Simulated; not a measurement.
A set of 12 reactions (ligand exchange), with CCSD(T)/CBS values in kJ/mol:

```tsv
reaction	ΔE
`[NH2][Cd][Br]` + CH₃OH → `C[O][Cd][NH2]` + HBr	150.9
`O=C[N]([AlH2])[SiH3]` + `[F][Al]([F])[SH]` → `[F][Al]([F])[S][AlH2]` + `O=CN[SiH3]`	-55.2
`O=C[N]([AlH2])[SiH3]` + `CC(=N)O` → `C/C(O)=[N]\[AlH2]` + `O=CN[SiH3]`	3.5
`O=C[SiH](Cl)O[SiH3]` + `COB(O)F` → `COB(F)O[SiH3]` + `O=C[SiH](O)Cl`	14.1
`[AlH2][SiH2][GeH3]` + `C=C(F)[SiH2]O` → `C=C(F)[SiH2][O][AlH2]` + `[SiH3][GeH3]`	-174.9
`C#CN(C)[SiH2]F` + `C[SiH2]N` → `C[SiH2]N[SiH2]F` + `C#CNC`	-12.2
`O[SiH2][SiH](O)S` + `C[NH][GeH3]` → `C[N]([GeH3])[SiH2]O` + `O[SiH2]S`	-89.8
`NC[CH2][ZnH]` + `C[SiH2]O` → `C[SiH2][O][ZnH]` + `CCN`	-90.1
`O[SiH2]/C=C/[SiH3]` + `O[SiH2][SiH3]` → `O[SiH2]O[SiH2][SiH3]` + `C=C[SiH3]`	-128.2
`O[SiH2][SiH](O)S` + PH₃ → `O[SiH](P)S` + `O[SiH3]`	-30.8
`[CH3][GeH2][C]#N` + `C=N` → `C=[N][GeH2][CH3]` + `C#N`	27.9
`FCN[SiH3]` + `C[NH][GeH3]` → `C[N]([SiH3])[GeH3]` + `NCF`	-16.3
```

Calculated with an electronic-structure code (gas phase, PBE0-D4/def2-TZVP geometries, no zero-point term in ΔE). CCSD(T)/CBS is the MP2 limit (def2-TZVPP, def2-QZVPP) plus CCSD(T) − MP2 in def2-TZVPP, frozen cores. This one scheme is used for every species. Double bonds are as drawn, so ΔE can hold a change between cis and trans. Functionals use def2-TZVPP. B3LYP here is the variant with VWN-RPA as its local correlation; programs differ in this. Elements past krypton have def2 core potentials. For Br, Cd, Ge outer-core shells are correlated without core-valence functions, which leaves a few kJ/mol of doubt a bond. Scalar relativity is left out up to krypton. Each species was taken in one conformer, which may not be the lowest. Close contacts that the SMILES don't draw, and that count in the energies: Al···F 1.99 Å in `[F][Al]([F])[S][AlH2]`; Al···F 2.08 Å in `C=C(F)[SiH2][O][AlH2]`; Zn···N 2.48 Å in `NC[CH2][ZnH]`.

Q: Give the mean, mean absolute and largest difference (level minus CCSD(T)/CBS, kJ/mol) for: r2SCAN-D4, PBE0-D4, B3LYP-D4, ωB97X-V, ωB97M-V, r2SCAN, PBE0, MP2/def2-TZVPP, SCS-MP2/def2-TZVPP, HF/def2-QZVPP, MP2/def2-QZVPP, SCS-MP2/def2-QZVPP, HF/CBS(def2), CCSD/CBS(def2). (Best estimate.)

A: the program gave:
| level | mean | mean absolute | largest |
| --- | --- | --- | --- |
| r2SCAN-D4 | -0.5 | 4.4 | -9.3 |
| PBE0-D4 | 4.3 | 7.0 | 22.9 |
| B3LYP-D4 | 0.3 | 4.0 | -10.1 |
| ωB97X-V | 0.7 | 2.5 | 6.1 |
| ωB97M-V | -0.2 | 2.3 | 7.1 |
| r2SCAN | -0.5 | 4.7 | -9.8 |
| PBE0 | 4.4 | 8.3 | 25.3 |
| MP2/def2-TZVPP | -1.9 | 3.4 | -10.3 |
| SCS-MP2/def2-TZVPP | -2.2 | 3.9 | -9.2 |
| HF/def2-QZVPP | -2.7 | 10.7 | 28.6 |
| MP2/def2-QZVPP | -2.4 | 3.0 | -9.5 |
| SCS-MP2/def2-QZVPP | -2.7 | 3.7 | -9.5 |
| HF/CBS(def2) | -2.8 | 10.8 | 28.4 |
| CCSD/CBS(def2) | -0.1 | 1.6 | 5.1 |

The largest T1 diagnostic in the set is 0.016, for `C[O][Cd][NH2]` (customary mark 0.02).

CCSD(T)/CBS is a level of theory with its own doubt, and the functionals carry their triple-zeta basis error, so these figures describe this set and don't rank the functionals.

Wall times of runs on species here (2 to 14 atoms): PBE0-D4/def2-TZVPP single point (44 runs), 0.3 to 20 s each on 2 to 4 threads, plus one NVIDIA H100 GPU for one of the runs; r2SCAN-D4/def2-TZVPP single point (44 runs), 0.6 to 14 s each on 2 to 4 threads, plus one NVIDIA H100 GPU for one of the runs; B97M-V/def2-TZVPP single point (34 runs), 0.85 to 23 s each on 2 to 4 threads; CCSD(T)/def2-QZVPP single point (6 runs), 3.6 to 87 s each on 2 threads, plus one NVIDIA H100 GPU for one of the runs; PBE0-D4/def2-TZVP relaxation (44 runs), 1.3 s to 3 min each on 2 to 4 threads, plus one NVIDIA H100 GPU for 2 of the runs; PBE0-D4/def2-TZVP vibrational analysis (34 runs), 3.5 s to 9.5 min each on 2 to 4 threads, plus one NVIDIA H100 GPU for one of the runs. They ran on various AMD EPYC, Arm Neoverse and Intel Xeon processors (where recorded). Some hosts and some GPUs were shared, so the times are rough. The program was a development build.
